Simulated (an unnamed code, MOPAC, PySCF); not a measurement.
Stepwise substitution at one centre (Al CH3-OH). Isolated molecules, 0 K electronic values unless said otherwise. One relaxed conformer stands for each flexible species; it need not be the lowest. Strings in code marks are SMILES.

Quantity: vertical ionisation energy (energy after one electron is removed minus that of the parent at the parent's geometry), in eV.

Level 1: frozen-core MP2/cc-pVTZ // r2SCAN-D4/def2-TZVP (unnamed code)
Level 2: minus the HOMO energy of PBE-D3(BJ)/def2-TZVP // r2SCAN-D4/def2-TZVP (PySCF)
Level 3: minus the HOMO energy of PM6 // r2SCAN-D4/def2-TZVP (MOPAC)
Level 4: minus the HOMO energy of r2SCAN-D4/def2-TZVP (PySCF)

```tsv
species	level 2	level 3	level 4
`[OH][Al]([OH])[OH]`	7.29	11.80	7.68
`[CH3][Al]([CH3])[OH]` (C–Al–O–H torsion 2°)	6.35	10.52	6.62
`[CH3][Al]([OH])[OH]` (O–Al–O–H torsion -1°, O–Al–O–H torsion 1°)	7.14	11.53	7.52
```

Q: What does level 1 give for each, and how far do the other levels lie from it on average?

A: 
- `[OH][Al]([OH])[OH]`: 12.34
- `[CH3][Al]([CH3])[OH]` (C–Al–O–H torsion 2°): 10.19
- `[CH3][Al]([OH])[OH]` (O–Al–O–H torsion -1°, O–Al–O–H torsion 1°): 11.16
Mean absolute difference from level 1, which has limits of its own, over these rows (drawn at random from the members that have all these levels): level 2 4.30 eV, level 3 0.415 eV, level 4 3.96 eV.
